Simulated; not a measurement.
C₁₈H₂₄, a nanocrystal cut from hexagonal diamond. The state is a singlet with charge 0. Geometry r2SCAN-D4/def2-SVP, basis def2-TZVP.

| run | HOMO (eV) | LUMO (eV) |
| --- | --- | --- |
| A | -8.19 | 1.25 |
| B | -5.99 | 0.36 |
| C | -8.36 | 1.39 |
| D | -9.22 | 1.99 |
| E | -5.80 | -0.19 |
| F | -7.00 | 0.61 |

Single mean-field runs in def2-TZVP are fitted with def2-universal-jkfit.

Problem. The runs used BHLYP, CAM-B3LYP, PBE, PBE0, r2SCAN, ωB97M-V. Estimate which is which.

Solution. A BHLYP (50 % exact exchange); B r2SCAN (0 % exact exchange); C CAM-B3LYP (range-separated); D ωB97M-V (range-separated); E PBE (0 % exact exchange); F PBE0 (25 % exact exchange). Exact exchange lowers occupied and raises empty levels; among semilocal functionals meta-GGAs tend to open the gap a little, and such runs are hard to tell apart. The gap grows from 5.61 eV (PBE) to 11.22 eV (ωB97M-V).

Time and hardware: 6 timed runs behind this (inputs of 42 atoms) needed 6.5 to 14 s of wall time each (median 12 s), on one NVIDIA H100 GPU, with 2 threads of AMD EPYC 7R13. The hosts and some GPUs were shared, so the times are rough. The program was a development build.
